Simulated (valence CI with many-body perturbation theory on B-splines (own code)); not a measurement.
Results of a calculation; reference values are marked as such.
**Db⁶⁵⁺: what the settings do**

Method: configuration interaction combined with many-body perturbation theory (CI+MBPT): four valence electrons over a frozen Dirac-Fock core [Kr], radial functions for each j: 6 s, 6 p, 5 d, 5 f, 1 g, with the one-electron correlation potential Σ1, the two-electron term Σ2, the three-electron term Σ3, Breit, model QED; selected CI, second order for the rest, scaled by the run's own slope (own B-spline code, finite nucleus).

The last digits are not significant, and no measured levels were compared; by estimate large intervals hold to a few tenths of a per cent, small ones and those within an open d or f shell to about a per cent. The list stops below the first excitations out of the core. Only levels of the ground parity were solved; by the run's estimate the other parity begins above the list, which can be wrong where configurations are misplaced.

The reference run has the lowest level (4d3/2^4) J=0 and an ionisation energy of 4621.21 eV. Its largest variational space holds 7695 state functions.

Levels are named by their leading jj configuration (3d3/2^4 stands for four electrons in 3d with j = 3/2), which in mixed levels can hold well under half, so a name can repeat and another be missing.

Changed runs:
A. size limit of the variational space 10000 → 3000
B. selection threshold (hartree) 2e-08 → 2e-07
C. three-electron term on → off
D. scale of Σ1 1 → 0 (bad on purpose)

Excitation energies of the reference run in cm⁻¹, and shifts in cm⁻¹:

```csv
Level,Reference,A,B,C,D
(4d3/2^3 4d5/2) J=1,875740,-1.5,-0.3,-558,-2052
(4d3/2^3 4d5/2) J=4,940892,-10,-0.3,+302,-2058
(4d3/2^3 4d5/2) J=2,961175,-10,-0.5,+92,-2066
(4d3/2^3 4d5/2) J=3,975513,-8.9,-0.4,+414,-2069
(4d3/2^2 4d5/2^2) J=2,1793160,-3.1,-0.4,-590,-4092
(4d3/2^2 4d5/2^2) J=0,1797770,0,+0.1,+217,-4102
(4d3/2^2 4d5/2^2) J=4,1816100,-4.0,-0.3,-305,-4106
(4d3/2^2 4d5/2^2) J=3,1824060,-3.2,-0.5,+35,-4110
Ionisation energy (eV),4621.21,0,0,+0.08,-3.24
```

Cost: 5 timed runs behind this took 34 to 37 s of wall time each (median 36 s), on one thread of Arm Neoverse V1. The hosts were shared with other jobs.
